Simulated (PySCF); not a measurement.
# Steps of a relaxation of Tm(NC)3

Tm(NC)3 (singlet in the valence; each metal's 4f electrons, 12 of them, lie in its core potential, out of spins and levels). PySCF 2.14.0, RKS PBE0, Tm lcecp-1-SVP with ECP58, N def2-SVP, C def2-SVP; non-relativistic Hamiltonian with scalar-relativistic core potentials where named; density fitting; no spin-orbit coupling. Origin of the start: template. Columns: position (Å) and force (eV/Å). Energies are counted from the last step; some of the 5 steps are shown. Forces carry noise of the integration grid, about 0.01 to 0.03 eV/Å.

Run from Python with OMP_NUM_THREADS=2. Where DIIS fails, smearing, a level shift and second-order steps follow.
It took 24 s on 2 threads of Arm Neoverse V2, on a shared host, from the converged density of the start.

```xyz
7
step 0  E = 0.401 eV
Tm    0.0000    0.0000    0.0000     0.00    0.00    0.00
N     2.2971    0.0000    0.0000    -2.45    0.00    0.00
C     3.4771    0.0000    0.0000     0.67    0.00    0.00
N    -1.1485    1.9893    0.0000     1.23   -2.12    0.00
C    -1.7386    3.0113    0.0000    -0.34    0.58    0.00
N    -1.1485   -1.9893    0.0000     1.23    2.12    0.00
C    -1.7386   -3.0113    0.0000    -0.34   -0.58    0.00
```

```xyz
7
step 1  E = 0.132 eV
Tm    0.0000    0.0000    0.0000     0.00    0.00    0.00
N     2.2302    0.0000    0.0000     0.19    0.00    0.00
C     3.4285    0.0000    0.0000    -1.22    0.00    0.00
N    -1.1151    1.9314    0.0000    -0.10    0.17    0.00
C    -1.7143    2.9692    0.0000     0.61   -1.06    0.00
N    -1.1151   -1.9314    0.0000    -0.10   -0.17    0.00
C    -1.7143   -2.9692    0.0000     0.61    1.06    0.00
```

```xyz
7
step 3  E = 0.000 eV
Tm    0.0000    0.0000    0.0000     0.01    0.00    0.00
N     2.1636    0.0000    0.0000    -0.02    0.00    0.00
C     3.3506    0.0000    0.0000    -0.01    0.00    0.00
N    -1.0818    1.8737    0.0000     0.01   -0.02    0.00
C    -1.6753    2.9017    0.0000     0.00   -0.01    0.00
N    -1.0818   -1.8737    0.0000     0.01    0.02    0.00
C    -1.6753   -2.9017    0.0000     0.00    0.01    0.00
```

**Question.** Where does the relaxation end?

**Answer.** It converges at step 4 in D3h:
```xyz
7
step 4  E = 0
Tm    0.0000    0.0000    0.0000
N     2.1618    0.0000    0.0000
C     3.3488    0.0000    0.0000
N    -1.0809    1.8722    0.0000
C    -1.6744    2.9001    0.0000
N    -1.0809   -1.8722    0.0000
C    -1.6744   -2.9001    0.0000
```

**Question.** How did the contacts change?

**Answer.** 
```
    contact  start (Å)  end (Å)
Tm1–N2 (NC)      2.297    2.162
Tm1–N4 (NC)      2.297    2.162
Tm1–N6 (NC)      2.297    2.162
```


An lcecp potential fixes the number of 4f electrons, so in runs with it no electron can move into or out of that shell.
